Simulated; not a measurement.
`NB1B[SiH2]1` + `CC(C)(C)N` → `B1B[SiH2]1` + `CC(C)(C)NN`  (formal exchange of groups at a B–N bond)

Program: an electronic-structure code. Geometries: PBE0-D4/def2-TZVP. ΔE: electronic, gas phase. CCSD(T)/CBS adds triple-zeta CCSD(T) − MP2 to the extrapolated MP2 energy (def2 sets, frozen cores). Functionals use def2-TZVPP. HSE06 is defined as in plane-wave codes. One conformer a species, not always the lowest.

`NB1B[SiH2]1`:

Cartesian coordinates in Å:
```
N -0.987 0.052 -1.605
B -0.342 0.608 -0.538
B 0.456 1.102 0.690
Si 0.866 -0.625 1.253
H -0.657 0.152 -2.552
H -1.836 -0.483 -1.522
H 0.491 2.109 1.320
H 0.702 -1.804 0.360
H 1.307 -1.111 2.594
```

`CC(C)(C)N`:

```xyz
16

C    -1.224   -0.840    0.280
C     0.014   -0.050   -0.122
C     1.255   -0.676    0.501
C    -0.123    1.400    0.345
N     0.151   -0.159   -1.575
H    -1.135   -1.877   -0.047
H    -2.122   -0.414   -0.179
H    -1.365   -0.823    1.364
H     2.156   -0.132    0.203
H     1.361   -1.713    0.175
H     1.198   -0.655    1.592
H     0.755    1.984    0.053
H    -0.224    1.467    1.432
H    -1.004    1.868   -0.104
H     0.963    0.364   -1.887
H    -0.654    0.257   -2.031
```

`B1B[SiH2]1`:

```xyz
7

B     0.233    1.043   -0.750
B    -0.911    0.123   -0.931
Si    0.255   -0.436    0.631
H     1.171    1.730   -0.552
H    -1.798   -0.651   -1.004
H     1.464   -0.160    1.444
H    -0.415   -1.648    1.162
```

`CC(C)(C)NN`:

Cartesian coordinates in Å:
```
C -1.141 0.526 -0.779
C 0.038 0.223 0.145
C 0.883 1.474 0.336
C -0.468 -0.281 1.488
N 0.940 -0.788 -0.420
N 0.279 -1.985 -0.764
H -0.792 0.883 -1.753
H -1.749 -0.368 -0.933
H -1.786 1.299 -0.353
H 1.739 1.261 0.980
H 0.292 2.270 0.793
H 1.258 1.847 -0.623
H 0.370 -0.450 2.168
H -1.001 -1.223 1.359
H -1.146 0.446 1.942
H 1.418 -0.386 -1.221
H 0.921 -2.755 -0.643
H -0.056 -1.989 -1.722
```

CCSD(T)/CBS gives +263.2 kJ/mol.

Problem. Another level gave +272.7 kJ/mol. Which?
A. r2SCAN0/def2-TZVPP
B. HF/def2-TZVPP
C. HSE06-D4/def2-TZVPP
D. BHLYP/def2-TZVPP

Solution. A. r2SCAN0 272.7, HSE06-D4 267.4, BHLYP 283.0, HF/def2-TZVPP 293.0 kJ/mol.

Largest T1 diagnostic among the species: 0.015.

In def2-TZVPP, CCSD(T) changes the Hartree–Fock value by −27.3 kJ/mol (the triples alone add −4.1 kJ/mol) and MP2 changes it by −23.3 kJ/mol. At CCSD(T), def2-SVP lies +7.0 kJ/mol from the extrapolated value and def2-TZVPP +2.4 kJ/mol.

CCSD(T)/CBS has its own doubt, a few kJ/mol and more with outer-core shells, so smaller differences from it don't rank the levels.

Wall-clock times of runs on species here (7 to 18 atoms): PBE0-D4/def2-TZVPP single point (4 runs), 1.6 to 6.5 s each on 2 to 4 threads; CCSD(T)/def2-SVP single point (4 runs), 0.6 to 23 s each on 2 to 4 threads; HSE06-D4/def2-TZVPP single point, 7 s on 4 threads; CCSD(T)/def2-TZVPP single point (4 runs), 9 s to 10 min each on 2 to 4 threads, plus one NVIDIA H100 GPU for one of the runs; PBE0-D4/def2-TZVP relaxation (4 runs), 7.5 to 35 s each on 2 to 4 threads; PBE0-D4/def2-TZVP vibrational analysis (3 runs), 36 s to 5.1 min each on 2 to 4 threads. They ran on AMD EPYC 7R13 or Arm Neoverse V2 (where recorded). Some hosts and some GPUs were shared, so the times are rough. The program was a development build.
